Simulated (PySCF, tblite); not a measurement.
Isomers of C6H14ClFSi. Computed with GFN2-xTB (tblite): harmonic, unscaled wavenumbers at the GFN2-xTB geometry, gas phase. This tight-binding method is rough: wavenumbers can miss measured ones by several per cent, in bad cases by 10 to 20. Modes of hydrogen on silicon can be 10 to 20 % off. One conformer each.

Electronic energies: PBE0/pcSseg-1 single points on the GFN2-xTB geometries (PySCF, gas phase).

```json
{"SMILES": "CC(C)[C@@](F)([SiH3])CCCl", "electronic energy, lowest = 0 (kJ/mol)": "267.4"}
{"SMILES": "C[C@@H](CC(C)(C)F)[SiH2]Cl", "electronic energy, lowest = 0 (kJ/mol)": "76.4"}
{"SMILES": "C[C@@H]([SiH3])[C@@](C)(CF)CCl", "electronic energy, lowest = 0 (kJ/mol)": "274.5"}
{"SMILES": "CC[Si@@H](F)C[C@@H](C)CCl", "electronic energy, lowest = 0 (kJ/mol)": "30.1"}
{"SMILES": "CC(C)[C@@]([SiH3])(CF)CCl", "electronic energy, lowest = 0 (kJ/mol)": "279.6"}
{"SMILES": "CC[C@@](C)([SiH3])[C@](C)(F)Cl", "electronic energy, lowest = 0 (kJ/mol)": "247.2"}
{"SMILES": "CCC[Si@](F)(CC)CCl", "electronic energy, lowest = 0 (kJ/mol)": "0.0"}
```

Q: How do GFN2-xTB zero-point energies change the relative energies?

A: 
| SMILES | ZPE (kJ/mol) | of it from modes above 1550 cm⁻¹ | electronic (kJ/mol) | with ZPE, lowest = 0 (kJ/mol) | lowest mode (cm⁻¹) | rings |
| --- | --- | --- | --- | --- | --- | --- |
| CCC[Si@](F)(CC)CCl | 497.5 | 251.9 | 0.0 | 0.0 | 25 | 0 |
| CC[Si@@H](F)C[C@@H](C)CCl | 494.2 | 247.1 | 30.1 | 26.8 | 25 | 0 |
| C[C@@H](CC(C)(C)F)[SiH2]Cl | 489.3 | 244.2 | 76.4 | 68.2 | 43 | 0 |
| CC[C@@](C)([SiH3])[C@](C)(F)Cl | 480.1 | 239.9 | 247.2 | 229.8 | 76 | 0 |
| CC(C)[C@@](F)([SiH3])CCCl | 480.3 | 238.9 | 267.4 | 250.2 | 51 | 0 |
| C[C@@H]([SiH3])[C@@](C)(CF)CCl | 481.7 | 238.3 | 274.5 | 258.7 | 70 | 0 |
| CC(C)[C@@]([SiH3])(CF)CCl | 483.0 | 239.0 | 279.6 | 265.1 | 71 | 0 |

The zero-point energies span 17.4 kJ/mol, from `CC[C@@](C)([SiH3])[C@](C)(F)Cl` to `CCC[Si@](F)(CC)CCl`. The order is unchanged.

Q: And how do the electronic energies of GFN2-xTB itself compare?

A: `CCC[Si@](F)(CC)CCl` 50.6; `CC[Si@@H](F)C[C@@H](C)CCl` 0.5; `C[C@@H](CC(C)(C)F)[SiH2]Cl` 0.0; `CC[C@@](C)([SiH3])[C@](C)(F)Cl` 126.6; `CC(C)[C@@](F)([SiH3])CCCl` 147.9; `C[C@@H]([SiH3])[C@@](C)(CF)CCl` 152.9; `CC(C)[C@@]([SiH3])(CF)CCl` 152.7 kJ/mol, lowest = 0. Against the energies above, taken from the same isomer `CCC[Si@](F)(CC)CCl`, the largest difference is 177.5 kJ/mol.

Q: What do entropy and thermal enthalpy add at 298.15 K and 1 bar (rigid rotor, harmonic oscillator, one conformer each)?

A: 
```
                        SMILES  point group  symmetry number  S (J/(mol K))  H − H(0) (kJ/mol)  ZPE + H − H(0) − TS (kJ/mol)
            CCC[Si@](F)(CC)CCl           C1                1          506.8              38.23                         384.6
    C[C@@H](CC(C)(C)F)[SiH2]Cl           C1                1          459.1              35.40                         387.8
CC[C@@](C)([SiH3])[C@](C)(F)Cl           C1                1          447.4              35.28                         382.0
     CC(C)[C@@](F)([SiH3])CCCl           C1                1          463.4              35.73                         377.9
C[C@@H]([SiH3])[C@@](C)(CF)CCl           C1                1          450.9              34.77                         382.0
     CC(C)[C@@]([SiH3])(CF)CCl           C1                1          450.2              34.78                         383.6
```

Not tabulated: `CC[Si@@H](F)C[C@@H](C)CCl` (lowest mode only 24 cm⁻¹).

Wall times with 23 atoms in the input: PBE0/pcSseg-1 NMR shielding in PySCF (7 runs), 75 s to 2.1 min each. They ran on one thread of Arm Neoverse N1 or Arm Neoverse V1. The hosts were shared with other jobs.
